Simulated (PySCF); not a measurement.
All values below come from PBE-D3(BJ)/def2-TZVP // M06-2X/def2-TZVP in PySCF 2.14.0. Gas-phase values, no solvent. One relaxed conformer stands for a flexible species; it need not be the lowest. 

Reference species (SMILES): `C#CCO` (neutral, multiplicity 1).

```
Item              Value
-------------  --------
HOMO           -6.49 eV
HOMO–LUMO gap   5.85 eV
```

Changed species: `C#COC`.

Problem. Predict the effect on the HOMO and HOMO–LUMO gap.

Solution. the HOMO rises by 0.71 eV, to -5.78 eV; the HOMO–LUMO gap goes up by 0.14 eV, to 5.99 eV.
